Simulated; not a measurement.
Q: These are the eigenvalues of the occupied orbitals of an atom or ion with whole-number occupations (Ry). Method: Dirac Kohn-Sham, PBE, spin-unpolarised, spherical densities, point nucleus; computed with a radial shooting solver on a logarithmic mesh with Libxc functionals.

orbital  eigenvalue
1s1/2     -7647.723
2s1/2     -1405.691
2p1/2     -1353.232
2p3/2     -1127.097
3s1/2     -350.2000
3p1/2     -326.4642
3p3/2     -274.9861
3d3/2     -236.9230
3d5/2     -226.2543
4s1/2     -87.49972
4p1/2     -76.97064
4p3/2     -63.86491
4d3/2     -46.95706
4d5/2     -44.52385
4f5/2     -22.39485
4f7/2     -21.78980
5s1/2     -19.84383
5p1/2     -15.93212
5p3/2     -13.05250
5d3/2      -7.37820
5d5/2      -6.96589
6s1/2      -4.47636
6p1/2      -3.38421
6p3/2      -2.90392
6d3/2      -1.60787

Which element is it, and in what charge state? The configuration may be excited. Open shells, if any, fill j = l - 1/2 first.

A: Z = 88, radium, charge +3: Ra3+ in [Xe] 4f14 5d10 6s1 6p5 6d1. The list shows which subshells hold electrons but not how many an open one holds; the 1s level, -3823.9 hartree, gives Z - s = 87.5 by -(Z - s)^2/2, which with screening and relativity narrows Z to a few neighbours, and the depths of the outer levels then fix element, charge and occupations together.

Timing: the calculation behind this needed 0.2 s of wall time on one thread (processor not recorded).
